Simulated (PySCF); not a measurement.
# A survey of $^{15}$N NMR shifts

[PySCF: coordinates at the GFN2-xTB level; NMR shieldings at PBE0/pcSseg-1/GIAO; isolated molecule; relativity neglected; averaged over atoms made equivalent by symmetry, fast rotation or ring inversion; one conformer]

Shieldings were converted by a linear fit to measured shifts: $^{15}$N (scatter 6.3 ppm rms vs CH3NO2, solution or neat liquid). Occasional misses reach two or three times the rms, and more in compound classes unlike the fitted ones.

Question: Give the $^{15}$N shifts of `Cc1ccn([SiH3])n1`, `C#C[C@@H]1CN[SiH2]N1`, `Clc1csnn1`, `N[SiH2]n1cccc1`, `C=C[Si@H]1C[C@@H](C#N)C1`.

Answer: 
| compound | environment | δ (ppm) |
| --- | --- | --- |
| [CH3:1][c:2]1[cH:3][cH:4][n:5]([SiH3:6])[n:7]1 | N7: pyridine-type nitrogen of an azole | -71.6 |
| [CH3:1][c:2]1[cH:3][cH:4][n:5]([SiH3:6])[n:7]1 | N5: pyrrole-type ring nitrogen | -193.0 |
| [CH:1]#[C:2][C@@H:3]1[CH2:4][NH:5][SiH2:6][NH:7]1 | N7: nitrogen bonded to C, Si, H, in a 5-membered ring | -357.5 |
| [CH:1]#[C:2][C@@H:3]1[CH2:4][NH:5][SiH2:6][NH:7]1 | N5: nitrogen bonded to C, Si, H, in a 5-membered ring | -379.2 |
| [Cl:1][c:2]1[cH:3][s:4][n:5][n:6]1 | N6: pyridine-type nitrogen of an azole | 37.2 |
| [Cl:1][c:2]1[cH:3][s:4][n:5][n:6]1 | N5: pyridine-type nitrogen of an azole | 26.0 |
| [NH2:1][SiH2:2][n:3]1[cH:4][cH:5][cH:6][cH:7]1 | N3: pyrrole-type ring nitrogen | -233.4 |
| [NH2:1][SiH2:2][n:3]1[cH:4][cH:5][cH:6][cH:7]1 | N1: nitrogen bonded to Si, 2 H | -383.9 |
| C=C[Si@H]1C[C@@H](C#N)C1 | nitrile nitrogen | -120.1 |

Question: Match the shifts -100.0, -123.5, -306.0, -364.9 ppm to `C=CN([SiH2]O[SiH3])C(C)C`, `N[Si@@H](CCC1CC1)O[SiH3]`, `C#C[C@@H]1C(=O)[SiH2][C@@]1(C)C#N`, `CO/C(Cl)=C\C#N`.

Answer: -100.0: CO/C(Cl)=C\C#N (nitrile nitrogen); -123.5: C#C[C@@H]1C(=O)[SiH2][C@@]1(C)C#N (nitrile nitrogen); -306.0: C=CN([SiH2]O[SiH3])C(C)C (enamine nitrogen); -364.9: N[Si@@H](CCC1CC1)O[SiH3] (nitrogen bonded to Si, 2 H).

Cost: 9 timed runs behind this (PBE0/pcSseg-1 NMR shielding; inputs of 7 to 24 atoms) needed 9 to 95 s of wall time each (median 39 s), on one thread of various AMD EPYC and Arm Neoverse processors (where recorded). Some hosts were shared with other jobs.
